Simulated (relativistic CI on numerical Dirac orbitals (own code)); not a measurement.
**Electric-dipole lines of Fl LXIV**

These numbers are calculated, not measured: Dirac-Coulomb-Breit CI, separate exchange-only KLI orbitals for each configuration, QED by a radiative potential, unscaled Slater integrals (own radial code, finite nucleus).

CI space (outside the closed core [Ar] 3d10): 4s²4p⁶4d¹⁰4f⁵, 4s²4p⁶4d⁹4f⁶, 4s²4p⁶4d¹⁰4f⁴5s, 4s²4p⁵4d¹⁰4f⁶, 4s²4p⁶4d¹⁰4f³5s², 4s²4p⁶4d¹⁰4f⁴5p, 4s4p⁶4d¹⁰4f⁶, 4s²4p⁶4d¹⁰4f³5s5p, 4s²4p⁶4d¹⁰4f⁴5d, 4s²4p⁶4d¹⁰4f³5s5d, 4s²4p⁶4d¹⁰4f³5p², 4p⁶4d¹⁰4f⁷, 4s²4p⁵4d¹⁰4f⁴5s². Levels of other configurations are missing.

```
λ vac (Å)                      Lower                      Upper   A (s⁻¹)        gf  Branching (%)
   23.186   4s²4p⁶4d¹⁰4f⁵ ⁴G°5/2 [1]   4s²4p⁶4d⁹4f⁶ ⁴G5/2 [314]  2.43e+12  1.18e+00           97.2
   23.244   4s²4p⁶4d¹⁰4f⁵ ⁴G°5/2 [1]   4s²4p⁶4d⁹4f⁶ ⁴G5/2 [304]  2.16e+12  1.05e+00           99.2
   23.277   4s²4p⁶4d¹⁰4f⁵ ⁴G°5/2 [1]   4s²4p⁶4d⁹4f⁶ ⁴F5/2 [300]  1.13e+12  5.49e-01           95.2
   23.362   4s²4p⁶4d¹⁰4f⁵ ⁴G°5/2 [1]   4s²4p⁶4d⁹4f⁶ ⁴G5/2 [286]  1.72e+12  8.44e-01           99.1
   23.521   4s²4p⁶4d¹⁰4f⁵ ⁴G°5/2 [1]   4s²4p⁶4d⁹4f⁶ ⁴H7/2 [272]  6.36e+12  4.22e+00           99.7
   23.608   4s²4p⁶4d¹⁰4f⁵ ⁴G°5/2 [1]   4s²4p⁶4d⁹4f⁶ ⁴G7/2 [261]  6.50e+11  4.34e-01           97.0
   24.162   4s²4p⁶4d¹⁰4f⁵ ⁴G°5/2 [1]   4s²4p⁶4d⁹4f⁶ ⁴F3/2 [230]  3.19e+12  1.12e+00           99.8
   24.180   4s²4p⁶4d¹⁰4f⁵ ⁴G°7/2 [2]   4s²4p⁶4d⁹4f⁶ ⁴F9/2 [392]  3.75e+11  3.28e-01           83.7
   24.182   4s²4p⁶4d¹⁰4f⁵ ⁴G°7/2 [2]   4s²4p⁶4d⁹4f⁶ ⁴F7/2 [391]  3.33e+11  2.33e-01           25.1
   24.235   4s²4p⁶4d¹⁰4f⁵ ⁴G°7/2 [2]   4s²4p⁶4d⁹4f⁶ ²H9/2 [385]  8.04e+11  7.08e-01           89.1
   24.271   4s²4p⁶4d¹⁰4f⁵ ⁶H°5/2 [3]   4s²4p⁶4d⁹4f⁶ ⁴F7/2 [391]  6.66e+11  4.70e-01           50.3
   24.291   4s²4p⁶4d¹⁰4f⁵ ⁴G°7/2 [2]   4s²4p⁶4d⁹4f⁶ ⁴F5/2 [380]  6.21e+11  3.30e-01           59.0
   24.330  4s²4p⁶4d¹⁰4f⁵ ²L°15/2 [6]  4s²4p⁶4d⁹4f⁶ ²I13/2 [399]  9.73e+11  1.21e+00           48.5
   24.449  4s²4p⁶4d¹⁰4f⁵ ²L°15/2 [6]  4s²4p⁶4d⁹4f⁶ ²L17/2 [393]  5.24e+11  8.46e-01           99.3
   24.495  4s²4p⁶4d¹⁰4f⁵ ²L°15/2 [6]  4s²4p⁶4d⁹4f⁶ ²L17/2 [388]  2.37e+11  3.84e-01           99.0
   24.504   4s²4p⁶4d¹⁰4f⁵ ⁴G°7/2 [2]   4s²4p⁶4d⁹4f⁶ ⁴H9/2 [368]  7.90e+11  7.11e-01           76.4
   24.514   4s²4p⁶4d¹⁰4f⁵ ²H°9/2 [7]  4s²4p⁶4d⁹4f⁶ ²H11/2 [395]  6.88e+11  7.44e-01           66.6
   24.516  4s²4p⁶4d¹⁰4f⁵ ²I°11/2 [8]  4s²4p⁶4d⁹4f⁶ ²I13/2 [399]  7.05e+11  8.90e-01           35.2
   24.604   4s²4p⁶4d¹⁰4f⁵ ²H°9/2 [7]  4s²4p⁶4d⁹4f⁶ ²I11/2 [387]  2.88e+11  3.13e-01           58.4
   24.865   4s²4p⁶4d¹⁰4f⁵ ²H°9/2 [7]  4s²4p⁶4d⁹4f⁶ ⁴G11/2 [371]  2.80e+11  3.11e-01           67.3
```

Terms are leading LS components. Brackets give the number of a level in order of energy, since labels repeat. The list gives strong lines, with weight on those to low levels, without lines whose two gauges differ by over a factor of 2.5, among the lowest 400 of 9793 levels, so that lines to higher ones, which can be the strongest, are missing. Levels whose partners in the same complex of configurations lie outside the list can be far off, and so can their lines. Rates are taken at the computed energies, electric ones in the length gauge.

At this charge energies of transitions that change n are usually good to better than 1 %, and those within a shell (Δn = 0) to a few per cent.

LS names give the leading component of a level, which can be under half, so a name can repeat, a term be missing and a line seem to break the LS rules.

Timing: the run behind this took 9.7 s of wall time on one thread (processor not recorded).
